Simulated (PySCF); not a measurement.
## Ionising HAt

PBE; PySCF, scalar-relativistic core potentials, basis sets H def2-SVPD, At def2-SVPD with ECP60. Neutral (UKS): singlet (closed shell), Re = 1.724 Å, ωe = 2089 cm⁻¹, De = 3.12 eV, HOMO -6.42 eV, LUMO -2.15 eV.

HAt⁻ (UKS): doublet (σ ↑), Re = 2.400 Å, ωe = 586 cm⁻¹. The energies at the minima are -263.09509 hartree for HAt and -263.10844 for HAt⁻.

Work out the adiabatic electron affinity, without and with harmonic zero-point energies (1 hartree = 27.2114 eV, 1 eV = 8065.5 cm⁻¹), and the change of the bond length.

At PBE: 0.01335 hartree = 0.363 eV between the minima; the zero-point term (2089.0 − 586.0)/2 cm⁻¹ = +0.093 eV makes it 0.456 eV. Re changes by +67.6 pm against the neutral. The electron enters a σ orbital, and the ion is left as a loose complex of an ion and an atom.

Spin–orbit coupling is left out, which matters for elements this heavy, above all for dissociation energies. The highest Kohn–Sham level is positive in this anion. Much of that is self-interaction error, but it also means that the finite basis helps to hold the extra electron. States were picked by a PBE0 search and need not be the measured ground states.
